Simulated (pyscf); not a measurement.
•H₂C–CH(SiH₃)–Cl -> H₃Si–CH•–CH₂–Cl, a group migration (doublet surface; C–Cl broken, C–Cl formed). Single points on ωB97X-D3(BJ)/def2-SVP structures (PySCF, gas phase). Energies in kcal/mol from the reactant's lowest minimum found.

Small-basis levels: PySCF, no dispersion term, spherical d functions. Open shells are spin-unrestricted. 

Problem. In single points MP2/6-31G* puts the saddle at 11.7 kcal/mol and the reaction energy at -3.0 kcal/mol. Should these be trusted to within a few kcal/mol? Compare with ωB97M-D3(BJ)/def2-TZVP.

Solution. ωB97M-D3(BJ)/def2-TZVP gives ΔE‡ = 7.5 kcal/mol and ΔE = -3.3 kcal/mol. MP2/6-31G* lies 4.2 kcal/mol over it in the barrier and 0.3 kcal/mol over it in the reaction energy, so on this step it does not hold to within 3.0 kcal/mol. ωB97M-D3(BJ)/def2-TZVP has limits of its own. •H₂C–CH(SiH₃)–Cl lies 62.4 kcal/mol over its isomer H₃C–Si•(CH₃)–Cl (electronic energy, ωB97M-D3(BJ)/def2-TZVP). H₃Si–CH•–CH₂–Cl lies 59.1 kcal/mol over its isomer H₃C–Si•(CH₃)–Cl (electronic energy, ωB97M-D3(BJ)/def2-TZVP). One saddle was located; it need not be the lowest between these sides.
